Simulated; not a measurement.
`C[N](C)[Cd][F]` + HCl → `C[N](C)[Cd][Cl]` + H–F at 298.15 K and 1 bar (ligand exchange at a Cd–F bond).

Computed with an electronic-structure code on PBE0-D4/def2-TZVP structures; ΔE is electronic, products minus reactants. CBS: MP2 limit from def2 TZ/QZ plus the TZ coupled-cluster correction, frozen cores. This one scheme is used for every species. def2 core potentials past Kr. For Cd outer-core shells are correlated without core-valence functions, which leaves a few kJ/mol of doubt a bond. One conformer a species, not always the lowest.

```
          species  CCSD(T)/CBS energy (Eh)  H − E (kJ/mol)  S (J/(mol·K))
 `C[N](C)[Cd][F]`               -401.91318           238.8          359.4
              HCl               -460.38127            26.6          186.8
`C[N](C)[Cd][Cl]`               -761.93209           237.8          372.1
              H–F               -100.39570            33.5          173.6
```

H − E and S are ideal-gas, rigid-rotor, harmonic terms from PBE0-D4/def2-TZVP, for one conformer and one mirror image of each species. 1 Eh = 2625.50 kJ/mol, R = 8.31446 J/(mol·K).

Q: By hand: ΔE, ΔH, ΔS and ΔG.

A: ΔE = (-761.93209) + (-100.39570) − (-401.91318) − (-460.38127) = -0.03334 Eh = -87.5 kJ/mol. Δ(H − E) = 237.8 + 33.5 − 238.8 − 26.6 = 5.9, so ΔH = -81.6 kJ/mol. ΔS = 372.1 + 173.6 − 359.4 − 186.8 = -0.5 J/(mol·K). ΔG = -81.6 − 298.15 × (-0.5)/1000 = -81.5 kJ/mol.

Q: By hand: the equilibrium constant, and the temperature at which ΔG would vanish if ΔH and ΔS stayed fixed.

A: log₁₀ K = −ΔG/(RT ln 10) = 14.3. ΔG = 0 at ΔH/ΔS = 163200 K, far beyond where these terms or the molecules hold.

The number of gas molecules stays the same, so ΔS is small and ΔH decides. A doubt of 5 kJ/mol in ΔE shifts log₁₀ K by 0.9 here. Other conformers and mirror images would add mixing entropy, several J/(mol·K) or more a flexible species. These are equilibria of isolated gas molecules and say nothing of rates. Largest T1 diagnostic: 0.016 (customary marks: 0.02 for closed shells, 0.045 for open ones).

Wall times of runs on species here (2 to 11 atoms): PBE0-D4/def2-TZVP relaxation (4 runs), 0.65 to 22 s each; PBE0-D4/def2-TZVP vibrational analysis (4 runs), 1.2 s to 2.6 min each. They ran on 2 to 4 threads of Arm Neoverse V2 or Intel Xeon Platinum 8488C (where recorded). Some hosts were shared, and the program was a development build.
